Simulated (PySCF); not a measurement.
Part of a log for `[NH3]->[Cu][N]=C=S`: ground state, then the species with a core hole.

The calculation used delta-SCF UKS SCAN, pcX-2 on the ionised atom (unc-x2c-TZVPall on a metal), pcseg-1 elsewhere, spin-free X2C in PySCF. Atoms in this output count from 0. The cycles run on a coarse integration grid; for E(ground) and E(ion) the exchange–correlation energy is redone on a finer one, so they differ from the last cycle, and only they enter the binding energy.

Coordinates (Å, PBE0-D3(BJ)/def2-SVP):
```
Cu    -0.007903     0.012541     0.050997
N      0.009360    -0.040464     1.981641
H      0.812608    -0.553883     2.349605
H     -0.824180    -0.492802     2.360882
H      0.047743     0.893694     2.394029
N     -0.016989     0.055080    -1.749516
C      0.029811     0.032571    -2.934801
S      0.087780     0.007601    -4.536538
```

```
ground state, core basis on atom 6 (C), 137 functions
  cycle   1  E = -2200.56565912  |g| = 6.19e-02
  cycle   2  E = -2200.56451167  |g| = 9.13e-02
  cycle   3  E = -2200.56507196  |g| = 6.75e-02
  cycle   4  E = -2200.56573105  |g| = 1.34e-02
  cycle   5  E = -2200.56578335  |g| = 3.97e-03
  cycle   6  E = -2200.56578597  |g| = 6.50e-04
  cycle   7  E = -2200.56578403  |g| = 3.45e-04
  E(ground) = -2200.61664766 Eh
hole in C 1s of atom 6
  cycle   1  E = -2189.28179398  |g| = 1.51e+00
  cycle   2  E = -2182.74745289  |g| = 4.14e+00
  cycle   3  E = -2188.35227708  |g| = 1.78e+00
  cycle   4  E = -2189.16712982  |g| = 1.13e+00
  ...
  cycle  12  E = -2189.86467325  |g| = 1.76e-03
  cycle  13  E = -2189.86467693  |g| = 1.13e-03
  cycle  14  E = -2189.86467988  |g| = 4.61e-04
  E(ion) = -2189.91446765 Eh   <S^2> = 0.7977   hole on atom = 1.000
```

Problem. What is the C 1s binding energy of atom 6?

Solution. (-2189.914468 − (-2200.616648)) Eh × 27.2114 eV/Eh = 291.22 eV, for the carbon bonded to N and S.

```
ground state, core basis on atom 0 (Cu), 170 functions
  cycle   1  E = -2193.24951940  |g| = 9.21e+00
  cycle   2  E = -2115.18743504  |g| = 2.37e+01
  cycle   3  E = -2193.81856496  |g| = 1.03e+01
  cycle   4  E = -2192.59851637  |g| = 6.33e+00
  ...
  cycle  15  E = -2203.48846284  |g| = 4.79e-03
  cycle  16  E = -2203.48846655  |g| = 8.28e-04
  cycle  17  E = -2203.48846578  |g| = 4.55e-04
  E(ground) = -2203.59780940 Eh
hole in Cu 2p of atom 0
  cycle   1  E = -2167.64739333  |g| = 4.18e+00
  cycle   2  E = -2161.93138917  |g| = 5.97e+00
  cycle   3  E = -2159.21825127  |g| = 4.95e+00
  cycle   4  E = -2168.55046073  |g| = 5.96e-01
  ...
  cycle  11  E = -2168.79784833  |g| = 3.10e-03
  cycle  12  E = -2168.79784930  |g| = 8.89e-04
  cycle  13  E = -2168.79785231  |g| = 2.28e-04
  E(ion) = -2168.85986127 Eh   <S^2> = 0.7543   hole on atom = 1.000
```

Problem. What energy does this spin-free Cu 2p hole on atom 0 cost, and which doublet follows from it?

Solution. (-2168.859861 − (-2203.597809)) Eh × 27.2114 eV/Eh = 945.27 eV. With the spin–orbit matrix of the shell the program then gives 2p3/2 = 938.39 eV and 2p1/2 = 959.05 eV; their weighted mean, 945.28 eV, differs from that hole by +0.01 eV, as the three ground-state 2p orbitals of the atom aren't degenerate.

```
ground state, core basis on atom 5 (N), 137 functions
  cycle   1  E = -2200.57802592  |g| = 7.70e-02
  cycle   2  E = -2200.57625839  |g| = 1.10e-01
  cycle   3  E = -2200.57692846  |g| = 8.91e-02
  cycle   4  E = -2200.57809457  |g| = 2.06e-02
  cycle   5  E = -2200.57818741  |g| = 2.23e-03
  cycle   6  E = -2200.57819204  |g| = 1.72e-03
  cycle   7  E = -2200.57818867  |g| = 3.57e-04
  E(ground) = -2200.62694370 Eh
hole in N 1s of atom 5
  cycle   1  E = -2185.02029237  |g| = 1.88e+00
  cycle   2  E = -2182.80369830  |g| = 2.63e+00
  cycle   3  E = -2185.13570658  |g| = 9.63e-01
  cycle   4  E = -2185.42580755  |g| = 7.97e-01
  ...
  cycle  10  E = -2185.75461025  |g| = 1.46e-03
  cycle  11  E = -2185.75461214  |g| = 9.90e-04
  cycle  12  E = -2185.75461281  |g| = 2.34e-04
  E(ion) = -2185.80334079 Eh   <S^2> = 0.7808   hole on atom = 1.000
```

Problem. What is the N 1s binding energy of atom 5?

Solution. (-2185.803341 − (-2200.626944)) Eh × 27.2114 eV/Eh = 403.37 eV, for the nitrogen bonded to C and Cu.

```
ground state, core basis on atom 7 (S), 148 functions
  cycle   1  E = -2200.70811711  |g| = 4.06e-01
  cycle   2  E = -2200.70621661  |g| = 9.11e-02
  cycle   3  E = -2200.69444194  |g| = 2.22e-01
  cycle   4  E = -2200.70820831  |g| = 5.04e-02
  cycle   5  E = -2200.70868036  |g| = 1.62e-02
  cycle   6  E = -2200.70870058  |g| = 9.42e-03
  cycle   7  E = -2200.70871982  |g| = 5.05e-04
  cycle   8  E = -2200.70872009  |g| = 1.33e-04
  E(ground) = -2200.74433627 Eh
hole in S 1s of atom 7
  cycle   1  E = -2108.53419665  |g| = 5.08e+00
  cycle   2  E = -2104.37877365  |g| = 3.69e+00
  cycle   3  E = -2090.11775033  |g| = 3.53e+00
  cycle   4  E = -2090.21256878  |g| = 5.14e+00
  ...
  cycle  15  E = -2109.75191783  |g| = 1.56e-03
  cycle  16  E = -2109.75191870  |g| = 7.99e-04
  cycle  17  E = -2109.75191998  |g| = 4.82e-04
  E(ion) = -2109.77966241 Eh   <S^2> = 0.7517   hole on atom = 1.000
```

Problem. What is the S 1s binding energy of atom 7?

Solution. (-2109.779662 − (-2200.744336)) Eh × 27.2114 eV/Eh = 2475.28 eV, for the sulfur bonded to C.

The ground state is recomputed for each atom, because the flexible core basis sits on the ionised atom alone; energies of different blocks can't be mixed. Isolated species at its PBE0-D3(BJ)/def2-SVP geometry, gas phase. Metal 2p energies of this one-determinant scheme are less reliable than its 1s energies.

The run took 89 s wall on one thread, Arm Neoverse N1 (aarch64) (shared host), and the process peaked at 0.51 GiB of memory.
Labels such as C1 count atoms from 1, the log's own numbers from 0.
